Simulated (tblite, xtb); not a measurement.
CH₃BO, charge +1, doublet, geometry from GFN2-xTB (a state made from the parent by changing its charge; the spin is typed, not shown lowest). Base run: GFN1-xTB (xtb).

Input for xtb:
```
$ xtb mol.xyz --gfn 1 --chrg 1 --uhf 1 --json

# file mol.xyz
6

B     -1.21961572    -0.11677720    -0.41183083
H     -1.80459620    -0.74642387     0.41794862
H     -1.50198454     0.91246040    -0.94860716
H     -1.63352169    -0.78347058    -1.31279656
O      1.23323874     0.14363075     0.44744548
C      0.19537852     0.00871234     0.05384089
```

Programs used: tblite, xtb; a row that names a program was run with it.

Variants of this job, named by their change:

```csv
change,ΔE vs base (mEh),G_solv (kcal/mol),SCF cycles
base,0.000,-,10
etemp = 3000,-2.170,-,10
program = tblite; method = gfn1,0.000,-,-
gbsa = chcl3,-94.122,-59.83,10
alpb = ch2cl2,-89.685,-56.71,10
alpb = chcl3,-83.936,-53.03,10
etemp = 10000,-39.669,-,9
program = tblite; method = gfn1; option = --grad,0.000,-,-
"program = tblite; method = gfn1; option = (--alpb, water)",-83.720,-,-
acc = 30,0.000,-,7
```

ALPB and GBSA are two models with their own fitted parameters for each solvent, which aren't always the measured dielectric constant.
